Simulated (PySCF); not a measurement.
Electron correlation in Co+ (cobalt, charge +1)

[Ar] 3d7 4s1, high-spin 5F determinant (an excited configuration). All numbers are calculated (PySCF 2.14, scalar relativity by spin-free X2C-1e, in aug-cc-pVDZ-DK (7s6p4d2f, 59 functions)). Frozen: [Ar]; 8 electrons correlated.

```tsv
level	correlation energy (mhartree)
CCSD	-176.41
(T)	-3.40
CCSD(T)	-179.81
```

Diagnostics: T1 = 0.012, D1 = 0.0251, largest double amplitude 0.030.

Cost of the coupled-cluster step: roughly 5 core-seconds, for 8 correlated electrons.

Iterations:

```
CC2 = 0
CCSD nocc = (np.int64(6), np.int64(2)), nmo = (50, 50)
frozen orbitals [[0, 1, 2, 3, 4, 5, 6, 7, 8], [0, 1, 2, 3, 4, 5, 6, 7, 8]]
max_cycle = 100
direct = 0
conv_tol = 1e-08
conv_tol_normt = 1e-06
diis_space = 8
diis_start_cycle = 0
Init t2, MP2 energy = -0.176730223669757
Init E_corr(UCCSD) = -0.176730223670302
cycle = 1  E_corr(UCCSD) = -0.172886256212973  dE = 0.00384396746  norm(t1,t2) = 0.0452228
cycle = 2  E_corr(UCCSD) = -0.175922483757749  dE = -0.00303622754  norm(t1,t2) = 0.0133033
cycle = 3  E_corr(UCCSD) = -0.175919596679615  dE = 2.88707813e-06  norm(t1,t2) = 0.00667221
cycle = 4  E_corr(UCCSD) = -0.17639212140701  dE = -0.000472524727  norm(t1,t2) = 0.00296599
cycle = 5  E_corr(UCCSD) = -0.176408656818753  dE = -1.65354117e-05  norm(t1,t2) = 0.000767308
cycle = 6  E_corr(UCCSD) = -0.176407445750244  dE = 1.21106851e-06  norm(t1,t2) = 0.000249351
cycle = 7  E_corr(UCCSD) = -0.176412490329487  dE = -5.04457924e-06  norm(t1,t2) = 8.9155e-05
cycle = 8  E_corr(UCCSD) = -0.176413357663254  dE = -8.67333767e-07  norm(t1,t2) = 2.68446e-05
cycle = 9  E_corr(UCCSD) = -0.176412803091441  dE = 5.54571813e-07  norm(t1,t2) = 8.34676e-06
cycle = 10  E_corr(UCCSD) = -0.176412758790753  dE = 4.43006873e-08  norm(t1,t2) = 2.23728e-06
cycle = 11  E_corr(UCCSD) = -0.176412773608624  dE = -1.48178706e-08  norm(t1,t2) = 1.01166e-06
cycle = 12  E_corr(UCCSD) = -0.176412777208771  dE = -3.60014729e-09  norm(t1,t2) = 3.94149e-07
UCCSD converged
E(UCCSD) = -1391.80613779042  E_corr = -0.1764127772087712
UCCSD(T) correction = -0.00339671406844268
```
